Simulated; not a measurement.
Isolated molecules relaxed with PBE0-D4/def2-TZVP; ΔE leaves out vibrations. CBS: MP2 limit from def2 TZ/QZ plus the TZ coupled-cluster correction, frozen cores. This one scheme is used for every species. DFT in def2-TZVPP. Elements past krypton have def2 core potentials. For Sb outer-core shells are correlated without core-valence functions, which leaves a few kJ/mol of doubt a bond. Each species was taken in one conformer, which may not be the lowest.

Reaction (silylene formation by 1,1-elimination): `C=[N][SbH][SiH2]O` → `C=[N][SbH2]` + `O[SiH]`

| level | ΔE (eV) |
| --- | --- |
| r2SCAN-D4 | 2.28 |
| ωB97X-V | 2.16 |
| ωB97M-V | 2.00 |
| B2PLYP | 2.00 |
| PBE | 2.02 |
| r2SCAN | 2.25 |
| HF/def2-TZVPP | 1.90 |
| CCSD(T)/def2-TZVPP | 2.02 |

**Question.** What does CCSD(T)/CBS give? (Best estimate.)

**Answer.** The calculation gave: +2.14 eV. The listed levels differ from it by 0.14, 0.02, -0.14, -0.14, -0.12, 0.11, -0.24, -0.12 eV.

Largest T1 diagnostic among the species: 0.016.

From PBE to PBE0 (25 % exact exchange), in def2-TZVPP and without D4, ΔE moves by +0.13 eV. The D4 term adds +0.19 eV with B3LYP and +0.11 eV with PBE0; it sums over pairs of atoms, weighted by their polarisabilities, and B3LYP, whose exchange is more repulsive, gets the larger term. In def2-TZVPP, CCSD(T) changes the Hartree–Fock value by +0.11 eV (the triples alone add +0.03 eV) and MP2 changes it by +0.31 eV.

B3LYP here is the variant with VWN-RPA as its local correlation; programs differ in this.

CCSD(T)/CBS has its own doubt, a few kJ/mol and more with outer-core shells, so smaller differences from it don't rank the levels.

Wall-clock times of runs on species here (4 to 11 atoms): PBE0-D4/def2-TZVPP single point (3 runs), 0.3 to 3.5 s each; B97M-V/def2-TZVPP single point (2 runs), 1.1 to 8 s each; PBE0-D4/def2-TZVP relaxation (3 runs), 2.1 s to 2.6 min each; CCSD(T)/def2-TZVPP single point (3 runs), 1 s to 5.8 min each. They ran on 2 to 4 threads of Arm Neoverse V1 or Arm Neoverse V2. The hosts were shared with other jobs. The program was a development build.
